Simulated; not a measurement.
Tl4+, 77 electrons, occupied as [Xe] 4f14 5d8 5f1 (not the ground configuration).

Calculated with a radial shooting solver on a logarithmic mesh with Libxc functionals: Dirac Kohn-Sham, OLYP, spin-unpolarised, spherical densities, point nucleus; open shells are shared between the two j in proportion to 2j + 1.

Energy parts (hartree):
part                       energy
total                 -20290.3837
kinetic                23521.5607
electron-nucleus      -51130.2767
Hartree                 7705.6938
exchange-correlation    -387.3615

Orbitals (lengths in bohr, moments of r in powers of bohr):
orbital      occ.  eigenvalue (hartree)      <r>   <1/r>       <r^4>
1s1/2           2             -3143.469  0.01631   99.53   3.755e-07
2s1/2           2             -561.1372  0.06805   24.56  0.00005409
2p1/2           2             -538.6567  0.05589   24.49  0.00003200
2p3/2           4             -462.7497  0.06468   19.69  0.00005091
3s1/2           2             -135.4904   0.1769   9.007    0.001957
3p1/2           2             -125.3766   0.1674   8.915    0.001700
3p3/2           4             -108.4932   0.1834   7.659    0.002392
3d3/2           4             -91.86392   0.1594   7.561    0.001572
3d5/2           6             -88.25424   0.1643   7.279    0.001742
4s1/2           2             -31.79304   0.3913   3.822     0.04320
4p1/2           2             -27.43890   0.3929   3.711     0.04575
4p3/2           4             -23.32736   0.4272   3.276     0.06356
4d3/2           4             -16.23479   0.4328   3.079     0.07403
4d5/2           6             -15.46647   0.4439   2.980     0.08168
4f5/2           6              -6.29528   0.4628   2.632      0.1304
4f7/2           8              -6.12496   0.4692   2.594      0.1378
5s1/2           2              -6.76215   0.8721   1.583       1.039
5p1/2           2              -5.28784   0.9311   1.463       1.398
5p3/2           4              -4.52151    1.018   1.308       1.998
5d3/2         3.2              -2.45459    1.243   1.050       4.961
5d5/2         4.8              -2.35796    1.278   1.017       5.550
5f5/2    0.428571              -0.75235    2.774  0.4522       139.6
5f7/2    0.571429              -0.74899    2.798  0.4474       143.6
6s1/2           0              -1.82811    2.017  0.6453       29.23
6p1/2           0              -1.45159    2.286  0.5641       48.90
6p3/2           0              -1.32937    2.477  0.5152       66.69

The highest occupied level is 5f7/2 at -20.381 eV. The configuration is held as typed, so some empty levels lie below it. Summed over all electrons, <r^2> = 40.10 bohr^2, which gives a Langevin (diamagnetic) susceptibility term of -31.8 x 10^-6 cm^3/mol. The density falls to 0.001 e/bohr^3 at r = 3.83 bohr.

Run time: the calculation behind this took 0.19 s of wall time on one thread (processor not recorded).
